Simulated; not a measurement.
Consider the ligand exchange at the In–C bond: `N[CH]([SiH3])[InH2]` + `[SiH3]N[SiH3]` → `[SiH3][N]([SiH3])[InH2]` + `NC[SiH3]`.

Calculated with an electronic-structure code (gas phase, PBE0-D4/def2-TZVP geometries, no zero-point term in ΔE). CCSD(T)/CBS adds triple-zeta CCSD(T) − MP2 to the extrapolated MP2 energy (def2 sets, frozen cores). This one scheme is used for every species. Functionals use def2-TZVPP. B3LYP here is the variant with VWN-RPA as its local correlation; programs differ in this. HSE06 is defined as in plane-wave codes. def2 core potentials past Kr. For In outer-core shells are correlated without core-valence functions, which leaves a few kJ/mol of doubt a bond. Each species was taken in one conformer, which may not be the lowest.

`N[CH]([SiH3])[InH2]`:

```xyz
12

N    -0.674    0.428    1.529
C    -0.127   -0.375    0.435
Si    1.643    0.110    0.080
In   -1.279   -0.399   -1.441
H    -0.658    1.415    1.304
H    -1.639    0.195    1.728
H    -0.078   -1.424    0.755
H     2.533    0.006    1.269
H     1.685    1.526   -0.393
H     2.172   -0.753   -1.014
H    -1.037   -1.522   -2.733
H    -2.541    0.793   -1.520
```

`[SiH3]N[SiH3]`:

Z-matrix (Å, degrees):
```
Si
N 1 1.726
H 1 1.490 2 112.6
H 1 1.484 2 107.4 3 119.9
H 1 1.489 2 110.9 3 -120.0
Si 2 1.726 1 128.9 3 -109.8
H 2 1.011 1 115.5 3 66.2
H 6 1.490 2 112.6 1 109.8
H 6 1.484 2 107.4 1 -10.1
H 6 1.488 2 110.9 1 -130.1
```

`[SiH3][N]([SiH3])[InH2]`:

```xyz
12

Si   -1.076    1.050    0.767
N     0.002    0.000   -0.081
Si    1.035   -1.062    0.805
In    0.056    0.018   -2.142
H    -1.867    1.842   -0.213
H    -2.022    0.285    1.631
H    -0.340    1.996    1.654
H     0.254   -1.999    1.664
H     1.959   -0.311    1.703
H     1.851   -1.864   -0.147
H    -1.041    1.125   -2.840
H     1.188   -1.079   -2.800
```

`NC[SiH3]`:

Z-matrix (Å, degrees):
```
C
Si 1 1.883
N 1 1.458 2 110.1
H 1 1.102 2 109.4 3 -127.3
H 1 1.095 2 107.0 3 118.1
H 2 1.489 1 110.0 3 174.3
H 2 1.490 1 109.4 3 55.2
H 2 1.485 1 111.0 3 -64.6
H 3 1.012 1 111.3 2 178.1
H 3 1.012 1 110.9 2 -62.8
```

**Question.** Is it downhill or uphill in electronic energy at CCSD(T)/CBS, and by how much? (An estimate is asked.)

**Answer.** Computed: Downhill: ΔE = -17.5 kcal/mol.

**Question.** What do these levels give: LDA (SPW92), B3LYP-D4, r2SCANh-D4, HSE06-D4, BHLYP-D4, ωB97X-V, PBE, CCSD/def2-SVP, MP2/def2-TZVPP, CCSD/def2-TZVPP, SCS-MP2/def2-QZVPP, HF/CBS(def2)? (An estimate is asked.)

**Answer.** Computed: LDA (SPW92) -14.1, B3LYP-D4 -15.7, r2SCANh-D4 -15.9, HSE06-D4 -15.1, BHLYP-D4 -17.0, ωB97X-V -16.6, PBE -13.9, CCSD/def2-SVP -18.4, MP2/def2-TZVPP -17.5, CCSD/def2-TZVPP -17.2, SCS-MP2/def2-QZVPP -17.8, HF/CBS(def2) -17.8 kcal/mol.

Largest T1 diagnostic among the species: 0.015.

From PBE to PBE0 (25 % exact exchange), in def2-TZVPP and without D4, ΔE moves by −0.8 kcal/mol. The D4 term adds −0.7 kcal/mol with B3LYP and −0.4 kcal/mol with PBE0; it sums over pairs of atoms, weighted by their polarisabilities, and B3LYP, whose exchange is more repulsive, gets the larger term. Leaving LDA and LC-ωPBE aside and taking each functional with its dispersion term where it has one, the values, not all of them listed here, spread over 2.6 kcal/mol, from BHLYP-D4 to PBE-D4.

Wall-clock times of runs on species here (10 to 12 atoms): PBE-D4/def2-TZVPP single point (4 runs), 2 to 3.6 s each; PBE0-D4/def2-TZVPP single point (4 runs), 1.9 to 4.6 s each; r2SCANh-D4/def2-TZVPP single point (4 runs), 3.5 to 8 s each; wB97X-V/def2-TZVPP single point (4 runs), 6.5 to 12 s each; PBE0-D4/def2-TZVP relaxation (4 runs), 18 to 63 s each; PBE0-D4/def2-TZVP vibrational analysis (4 runs), 81 s to 3.5 min each. They ran on 2 to 4 threads of Arm Neoverse V1 or Arm Neoverse V2 (where recorded). Some hosts were shared, and the program was a development build.
